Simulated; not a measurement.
`O[Si](O)(O)CF` from Hartree–Fock to CCSD(T)

```xyz
11

O     0.331   -1.715   -0.238
Si   -0.045   -0.258    0.405
O     1.098    0.107    1.518
O    -1.483   -0.200    1.169
C    -0.204    0.977   -1.007
F     0.639    0.598   -2.060
H     0.371   -1.758   -1.195
H     1.950   -0.318    1.406
H    -1.498   -0.428    2.099
H    -1.228    1.003   -1.391
H     0.067    1.993   -0.705
```

The species carries charge 0 and has multiplicity 1. The geometry is a stationary point of PBE0-D4/def2-TZVP. It is one conformer, not always the lowest. Frozen core, restricted reference. CBS rows extrapolate triple and quadruple zeta; past MP2 they add the triple-zeta difference.

| basis | HF (Eh) | MP2 corr. |
| --- | --- | --- |
| def2-TZVPP | -654.08579 | -1.25260 |
| def2-QZVPP | -654.11265 | -1.35796 |

Q: Estimate the CCSD correlation energy and the (T) correction in each basis where they were run (hartree).

A: 
```
     basis  CCSD corr.       (T)
def2-TZVPP    -1.27465  -0.04362
 CBS(def2)    -1.45806     as TZ
```

Wall times of runs on this molecule (11 atoms): PBE0-D4/def2-TZVPP single point, 3.4 s; MP2/def2-QZVPP single point, 27 s; PBE0-D4/def2-TZVP relaxation, 55 s; CCSD(T)/def2-TZVPP single point, 5.7 min. They ran on 4 threads of Arm Neoverse V1. The hosts were shared, and the program was a development build.
